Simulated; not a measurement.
Reactions of C6H4N2, SMILES `N#Cc1ccncc1`.

Program: an electronic-structure code. Geometries: PBE0-D4/def2-TZVP. ΔE: electronic, gas phase. CCSD(T)/CBS is the MP2 limit (def2-TZVPP, def2-QZVPP) plus CCSD(T) − MP2 in def2-TZVPP, frozen cores. This one scheme is used for every species, atoms too. DFT in def2-TZVPP. B3LYP here is the variant with VWN-RPA as its local correlation; programs differ in this. No spin–orbit coupling; open shells (•) take unrestricted orbitals. Spin–orbit coupling would lower the free atoms: a little for C. Each species was taken in one conformer, which may not be the lowest.

| reaction | B2PLYP (kJ/mol) | B3LYP-D4 (kJ/mol) | HF/CBS(def2) (kJ/mol) | CCSD(T)/CBS(def2) (kJ/mol) |
| --- | --- | --- | --- | --- |
| `N#Cc1ccncc1` + `O=CO` → `N#COC=O` + `c1ccncc1` | 113 | 112 | 111 | 116 |
| `N#Cc1ccncc1` → 6 C• + 4 H• + 2 N• | 5984 | 6040 | 4173 | 5976 |
| `N#Cc1ccncc1` + H₂O → `Oc1ccncc1` + `C#N` | 44 | 43 | 34 | 47 |
| `N#Cc1ccncc1` + H₂ → `c1ccncc1` + `C#N` | -28 | -22 | -50 | -31 |
| `N#Cc1ccncc1` + `[SiH3]N[SiH3]` → `N#C[SiH2]N[SiH3]` + `c1ccncc1` | -56 | -52 | -65 | -61 |

Largest T1 diagnostic: 0.017, for `N#COC=O`.

Wall-clock times of runs on species here: PBE0-D4/def2-TZVP vibrational analysis (10 runs), 0.15 s to 4.9 min each. They ran on 2 to 4 threads of various AMD EPYC, Arm Neoverse and Intel Xeon processors (where recorded), plus one NVIDIA H100 GPU for one of the runs. Some shared hosts and GPUs; development build.
